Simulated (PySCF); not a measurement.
F2Ge, triplet, geometry from GFN2-xTB (the spin is typed, not shown lowest); PySCF with HF/def2-SVP, IEF-PCM(water).

Starting point, a job that works:

PySCF was given this input:
```python
from pyscf import gto, scf, solvent

mol = gto.M(
    atom='''
Ge    0.03625680   -0.02428271    0.33510918
F     0.80633200    1.54792317   -0.58092616
F    -0.93524509   -1.46158465   -0.61057316
''',
    basis='def2-svp',
    spin=2,
    verbose=4,
)

mf = scf.UHF(mol)
mf = mf.PCM()
mf.with_solvent.method = 'IEF-PCM'
mf.with_solvent.eps = 78.3553
mf.kernel()
```

It converges to -2273.74971 Eh.

Edit:
```diff
 mf.with_solvent.method = 'IEF-PCM'
-mf.with_solvent.eps = 78.3553
+mf.with_solvent.eps = 'water'
 mf.kernel()
```

**Question.** What does the program do after this edit?

**Answer.** Eps was given the solvent's name. The program stops before any SCF cycle: `TypeError: unsupported operand type(s) for -: 'str' and 'float'`.

Edit:
```diff
 mf.with_solvent.method = 'IEF-PCM'
-mf.with_solvent.eps = 78.3553
+mf.with_solvent.eps = 1.78
 mf.kernel()
```

**Question.** Predict the outcome of the edited job.

**Answer.** The optical dielectric constant of water was typed for the static one. The run ends without an error, but with the wrong result: -2273.74168 Eh against -2273.74971 Eh for the correct input (5.04 kcal/mol). Signs: <S^2> 2.04 in place of 2.03.

Edit:
```diff
 mf = scf.UHF(mol)
-mf = mf.PCM()
-mf.with_solvent.method = 'IEF-PCM'
-mf.with_solvent.eps = 78.3553
+mf.PCM()
 mf.kernel()
```

**Question.** What happens when this is run?

**Answer.** mf.PCM() returns a new object, which wasn't kept. The run ends without an error, but with the wrong result: -2273.73765 Eh against -2273.74971 Eh for the correct input (7.57 kcal/mol). Signs: <S^2> 2.05 in place of 2.03.
